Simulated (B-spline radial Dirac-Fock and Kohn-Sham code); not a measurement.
**Lr⁷⁹⁺: scattering cross sections and density moments**

System: Lr⁷⁹⁺ in the configuration [Ar] 3d6.

Calculated with a radial finite-basis atomic code, using relativistic Hartree-Fock (Dirac-Fock) wave functions, averaged over the configuration.

```
Sum of ⟨r⟩                          : 2.047 bohr
Sum of ⟨r²⟩                         : 0.2505 bohr²
Sum of ⟨1/r⟩                        : 735.19 per bohr
Langevin diamagnetic susceptibility : -0.198 × 10⁻⁶ cm³/mol
Lamb shielding (α²/3)Σ⟨1/r⟩         : 13050 ppm
```

Coherent scattering is the Thomson cross section weighted by f₀², without anomalous dispersion; incoherent scattering is Klein-Nishina weighted by S. The Lamb formula is the non-relativistic shielding expression. Electron correlation is left out. A dash stands where the photon energy is too low for the impulse approximation behind that column.

| hν (keV) | coherent (b) | incoherent (b) | incoherent per electron (b) |
| --- | --- | --- | --- |
| 2 | 382.4 | – | – |
| 5 | 378.4 | – | – |
| 8.0478 | 371.1 | – | – |
| 20 | 317.9 | – | – |
| 30 | 260.2 | – | – |
| 50 | 164.1 | – | – |
| 500 | 4.982 | 6.199 | 0.258 |
| 1000 | 1.390 | 4.826 | 0.201 |
